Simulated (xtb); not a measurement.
C₃H₆NO, charge -1, singlet, from a rough starting geometry (a state made from the parent by changing its charge); GFN2-xTB (xtb).

The xtb input:
```
$ xtb mol.xyz --gfn 2 --chrg -1 --opt vtight --json

# file mol.xyz
11

C      1.54773226     0.17047816     0.08510985
N      0.67013435     0.08638060    -1.08497513
C     -0.62594104    -0.10674129    -1.00180108
C     -1.31942342    -0.09650178     0.43606169
O     -1.29203366    -0.17864895    -1.90578657
H      2.20486103     1.03448950    -0.09295911
H      1.06766850     0.27724514     1.03461204
H      2.16501007    -0.71454537     0.13673134
H     -2.34441605    -0.36435118     0.27509062
H     -1.20987146     0.85683429     0.96739872
H     -0.88652241    -0.87988151     1.06420027
```

What the program printed (banner, timings and long lists left out):

```
   ID    Z sym.   atoms
    1    6 C      1, 3, 4
    2    7 N      2
    3    8 O      5
    4    1 H      6-11

           -------------------------------------------------
          |                Calculation Setup                |
           -------------------------------------------------

           -------------------------------------------------
          |                 G F N 2 - x T B                 |
           -------------------------------------------------

          ...................................................
          :                      SETUP                      :
          :.................................................:
          :  # basis functions                  26          :
          :  # atomic orbitals                  26          :
          :  # shells                           16          :
          :  # electrons                        30          :
          :  max. iterations                   250          :
          :  Hamiltonian                  GFN2-xTB          :
          :  restarted?                      false          :
          :  GBSA solvation                  false          :
          :  PC potential                    false          :
          :  electronic temp.          300.0000000     K    :
          :  accuracy                    1.0000000          :
          :  -> integral cutoff          0.2500000E+02      :
          :  -> integral neglect         0.1000000E-07      :
          :  -> SCF convergence          0.1000000E-05 Eh   :
          :  -> wf. convergence          0.1000000E-03 e    :
          :  Broyden damping             0.4000000          :
          :  net charge                         -1          :
          :  unpaired electrons                  0          :
          ...................................................

 iter      E             dE          RMSdq      gap      omega  full diag
   1    -16.8158287 -0.168158E+02  0.425E+00    6.03       0.0  T
   2    -16.8557861 -0.399574E-01  0.198E+00    5.42       1.0  T
   3    -16.8567806 -0.994528E-03  0.104E+00    5.69       1.0  T
   4    -16.8576400 -0.859426E-03  0.227E-01    5.44       1.0  T
   5    -16.8578526 -0.212577E-03  0.867E-02    5.50       1.0  T
   6    -16.8578551 -0.251677E-05  0.261E-02    5.49       1.2  T
   7    -16.8578557 -0.581421E-06  0.581E-03    5.49       5.2  T
   8    -16.8578557 -0.202859E-07  0.998E-04    5.49      30.2  T
[...]
 * total energy  :   -16.6600747 Eh     change       -0.6082385E-04 Eh
 * total energy  :   -16.6600991 Eh     change       -0.2444215E-04 Eh
 * total energy  :   -16.6601148 Eh     change       -0.1572915E-04 Eh
 * total energy  :   -16.6601308 Eh     change       -0.1599734E-04 Eh
 * total energy  :   -16.6601510 Eh     change       -0.2012870E-04 Eh
 * total energy  :   -16.6601635 Eh     change       -0.1252216E-04 Eh
 * total energy  :   -16.6601718 Eh     change       -0.8356723E-05 Eh
 * total energy  :   -16.6601776 Eh     change       -0.5765882E-05 Eh
 * total energy  :   -16.6601819 Eh     change       -0.4322135E-05 Eh
 * total energy  :   -16.6601841 Eh     change       -0.2132169E-05 Eh
 * total energy  :   -16.6601846 Eh     change       -0.5123930E-06 Eh
 * total energy  :   -16.6601846 Eh     change       -0.1898063E-07 Eh
   *** GEOMETRY OPTIMIZATION CONVERGED AFTER 31 ITERATIONS ***
         :: total energy             -16.660184598124 Eh    ::
[...]
     7   1 H        0.922    -0.040     3.865     3.075
     8   1 H        0.922    -0.040     3.865     3.075
     9   1 H        0.925    -0.005     3.147     2.774
    10   1 H        0.924    -0.019     3.400     2.884
    11   1 H        0.924    -0.019     3.400     2.884

 Mol. C6AA /au·bohr⁶  :       1294.999421
 Mol. C8AA /au·bohr⁸  :      26837.233602
 Mol. α(0) /au        :         53.900162

Wiberg/Mayer (AO) data.
largest (>0.10) Wiberg bond orders for each atom

 ---------------------------------------------------------------------------
     #   Z sym  total        # sym  WBO       # sym  WBO       # sym  WBO
 ---------------------------------------------------------------------------
     1   6 C    3.996 --     2 N    1.057     6 H    0.983     8 H    0.965
                             7 H    0.965
     2   7 N    2.894 --     3 C    1.523     1 C    1.057     5 O    0.221
     3   6 C    3.960 --     2 N    1.523     5 O    1.494     4 C    0.908
     4   6 C    3.971 --     9 H    0.992    11 H    0.982    10 H    0.982
                             3 C    0.908
     5   8 O    1.814 --     3 C    1.494     2 N    0.221
     6   1 H    1.000 --     1 C    0.983
     7   1 H    0.998 --     1 C    0.965
     8   1 H    0.998 --     1 C    0.965
     9   1 H    1.000 --     4 C    0.992
    10   1 H    1.000 --     4 C    0.982
    11   1 H    1.000 --     4 C    0.982
 ---------------------------------------------------------------------------

Topologies differ in total number of bonds
Writing topology from bond orders to xtbtopo.mol

molecular dipole:
                 x           y           z       tot (Debye)
 q only:        0.867      -0.074       2.421
   full:        0.828      -0.141       3.170       8.336
molecular quadrupole (traceless):
                xx          xy          yy          xz          yz          zz
 q only:       -1.002      -0.847       7.426      -6.050       0.232      -6.424
  q+dip:       -0.097      -0.932       9.203      -6.789       0.496      -9.106
   full:       -0.352      -1.070       9.607      -6.433       0.599      -9.255

optimized geometry written to: xtbopt.xyz

           -------------------------------------------------
          | TOTAL ENERGY              -16.660184598124 Eh   |
          | GRADIENT NORM               0.000031809712 Eh/α |
          | HOMO-LUMO GAP               4.915175136171 eV   |
           -------------------------------------------------
```
